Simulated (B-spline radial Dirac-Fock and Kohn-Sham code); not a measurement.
**Binding energies of Ra²³⁺**

System: the Ra²³⁺ ion, 1s2 2s2 2p6 3s2 3p6 3d10 4s2 4p6 4d10 4f14 5s2 5p3; nuclear rms radius 5.7211 fm (A = 226).

The computed values come from a radial B-spline solver: Dirac-Fock (average of configuration) total-energy differences with a finite nucleus, the Breit interaction including its frequency dependence, and self-energy and vacuum-polarisation corrections. No correlation. Energies are counted from the vacuum level. Subshells whose hole state is unreliable or did not converge are left out.

All terms are in eV, carry their sign (relaxation lowers the binding energy) and add up to the binding energy; ⟨r⟩ is the mean radius of the orbital in the initial state.

| subshell | −ε (Koopmans) | relaxation | Gaunt | retardation | QED | binding energy | ⟨r⟩ (bohr) |
| --- | --- | --- | --- | --- | --- | --- | --- |
| K | 105220.7 | -87.79 | -454.78 | 43.50 | -218.75 | 104502.8 | 0.015 |
| L1 | 19957.8 | -48.11 | -54.09 | 4.12 | -35.19 | 19824.5 | 0.060 |
| L2 | 19209.5 | -53.82 | -91.60 | 9.06 | -2.06 | 19071.1 | 0.049 |
| L3 | 16128.7 | -48.35 | -59.40 | 13.76 | -4.36 | 16030.4 | 0.059 |
| M1 | 5441.3 | -22.86 | -10.70 | 0.82 | -8.29 | 5400.3 | 0.157 |
| M2 | 5103.4 | -24.66 | -18.15 | 1.53 | -0.72 | 5061.3 | 0.148 |
| M3 | 4392.9 | -21.55 | -11.40 | 2.78 | -1.15 | 4361.5 | 0.165 |
| M4 | 3854.7 | -24.85 | -8.28 | 0.83 | 0.59 | 3823.0 | 0.143 |
| M5 | 3708.4 | -23.92 | -5.85 | 0.90 | 0.22 | 3679.8 | 0.148 |
| N1 | 1779.0 | -6.00 | -2.63 | 0.23 | -2.18 | 1768.4 | 0.342 |
| N3 | 1442.0 | -4.95 | -2.60 | 0.70 | -0.26 | 1434.8 | 0.375 |
| N4 | 1197.4 | -5.17 | -1.55 | 0.16 | 0.17 | 1191.0 | 0.373 |
| N5 | 1162.4 | -4.81 | -0.98 | 0.18 | 0.08 | 1156.9 | 0.383 |
| N6 | 842.7 | -5.40 | -0.17 | -0.03 | 0.14 | 837.3 | 0.373 |
| N7 | 834.0 | -5.20 | 0.09 | -0.02 | 0.11 | 829.0 | 0.378 |
| O1 | 751.3 | -0.61 | -0.77 | 0.07 | -0.61 | 749.4 | 0.686 |
| O2,3 | 657.6 | -0.49 | -0.89 | 0.17 | -0.06 | 656.3 | 0.759 |

For the deepest level, K (1s), the Breit terms make up -0.394 % of the binding energy, QED -0.209 % and orbital relaxation -0.084 %.

Spin-orbit splittings: 2p 3040.7 eV, 3p 699.8 eV, 3d 143.2 eV, 4d 34.09 eV, 4f 8.29 eV.

Going to the tabulated ground configuration of the next ion removes an electron from O2,3 (5p), computed at 656.3 eV. NIST lists 660 ± 30 eV as the ionisation energy of this species (theoretical), +3.70 eV from the computed value, within the stated uncertainty.
